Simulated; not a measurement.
Reactions of ClGe2H5 (`[Cl][GeH2][GeH3]`).

Isolated molecules relaxed with PBE0-D4/def2-TZVP; ΔE leaves out vibrations. CBS: MP2 limit from def2 TZ/QZ plus the TZ coupled-cluster correction, frozen cores. This one scheme is used for every species. DFT in def2-TZVPP. B3LYP here is the variant with VWN-RPA as its local correlation; programs differ in this. Open shells (•) are unrestricted, without spin–orbit coupling. Elements past krypton have def2 core potentials. For Ge, Se, Te outer-core shells are correlated without core-valence functions, which leaves a few kJ/mol of doubt a bond. Scalar relativity is left out up to krypton. One conformer a species, not always the lowest.

```csv
reaction,CCSD/CBS(def2) (kJ/mol),ωB97X-V (kJ/mol),B3LYP-D4 (kJ/mol),CCSD(T)/CBS(def2) (kJ/mol)
`[Cl][GeH2][GeH3]` + `C#CCCS` → `C#CC[CH2][GeH3]` + `[SH][GeH2][Cl]`,-47,-44,-41,-47
`[Cl][GeH2][GeH3]` + `C#C` → `C#[C][GeH2][Cl]` + GeH₄,16,13,19,15
`[Cl][GeH2][GeH3]` + `[SiH3]`• → `[Cl][GeH][GeH3]`• + SiH₄,-41,-46,-52,-41
`[Cl][GeH2][GeH3]` + `[GeH3][GeH3]` → `[GeH3][GeH2][GeH2][GeH3]` + HCl,26,34,29,23
`[Cl][GeH2][GeH3]` + H₂S → `[SH][GeH2][Cl]` + GeH₄,-16,-20,-17,-17
`[Cl][GeH2][GeH3]` + `ClC[SiH2][TeH]` → `[Cl][GeH2][GeH2][Cl]` + `C[SiH2][TeH]`,-140,-141,-141,-139
`[Cl][GeH2][GeH3]` + H₂Se → `[GeH3][SeH]` + `[Cl][GeH3]`,-23,-25,-21,-22
```

Largest T1 diagnostic: 0.015, for `[SiH3]`•.

Wall-clock times of runs on species here: PBE0-D4/def2-TZVP vibrational analysis (18 runs), 1.5 s to 2.9 min each. They ran on 2 to 4 threads of various AMD EPYC and Arm Neoverse processors (where recorded), plus one NVIDIA H100 GPU for one of the runs. Some shared hosts and GPUs; development build.
